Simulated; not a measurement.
Abridged output of a molecular run:

```
Functional definition: HF
1534 factors; integrals over basis functions are off by at most 1.0e-3 eV
mean field evaluation 1: about -21037.0477 eV, gradient 4.4e1 eV
mean field evaluation 2: about -21037.3865 eV, gradient 4.5e1 eV
mean field evaluation 4: about -21041.8450 eV, gradient 4.5e0 eV
mean field evaluation 8: about -21041.9345 eV, gradient 4.3e-1 eV
mean field -21041.93503289 eV, -773.2768497227 hartree, gradient 6.3e-6 eV, S^2 0.000000; 0 other end points of the search recorded, 0 dependent functions left out
13 core orbitals not correlated: weight in the atoms' cores, before any rotation towards them, 1.000 or more for the frozen orbitals, at most 0.000 for the correlated occupied ones
reference -21041.93503289 eV, -773.2768497227 hartree; 15, 15 occupied and 233, 233 virtual orbitals, 1534 factors
second order -23.59577043 eV of doubles, -0.00000000 eV of singles
cycle   1  -23.98120202 eV  change   -3.9e-1 eV  update   1.1e-1
cycle   2  -24.59400719 eV  change   -6.1e-1 eV  update   3.4e-2
cycle   3  -24.73143040 eV  change   -1.4e-1 eV  update   1.7e-2
cycle   4  -24.71673055 eV  change    1.5e-2 eV  update   4.2e-3
cycle   5  -24.71508850 eV  change    1.6e-3 eV  update   2.1e-3
cycle   6  -24.71595680 eV  change   -8.7e-4 eV  update   7.0e-4
cycle   7  -24.71559187 eV  change    3.6e-4 eV  update   2.7e-4
cycle   8  -24.71549631 eV  change    9.6e-5 eV  update   9.2e-5
cycle   9  -24.71554288 eV  change   -4.7e-5 eV  update   3.5e-5
cycle  10  -24.71555126 eV  change   -8.4e-6 eV  update   1.3e-5
perturbative correction -0.94214488 eV, -0.0346231859 hartree
Total energy: -21067.59272903 eV, -774.2197526645 hartree
```

Its atoms:

```xyz
11

C    -0.740   -1.397   -0.174
N    -0.084   -0.124    0.002
Si    1.492    0.576   -0.298
Si   -0.340    1.454    0.589
F    -1.368    2.392   -0.202
H    -1.005   -1.570   -1.222
H    -1.659   -1.444    0.416
H    -0.092   -2.217    0.149
H     1.893    0.745   -1.721
H     2.630   -0.028    0.451
H    -0.728    1.614    2.010
```

**Question.** Which basis set was used?
A. def2-TZVPPD
B. def2-TZVPP
C. def2-SVPD
D. cc-pV(D+d)Z

**Answer.** B. It gives 261 functions.

**Question.** Write the keys of the input that set method, charge and spin (a neutral closed shell needs none for the last two).

**Answer.** 
```yaml
correlation: {method: ccsd_t}
```

Wall times of runs on this molecule (11 atoms): CCSD(T)/def2-SVP single point, 4.9 s; CCSD(T)/def2-TZVPP single point, 3 min. They ran on 4 threads of Arm Neoverse V1 (where recorded). Some hosts were shared with other jobs. The program was a development build.
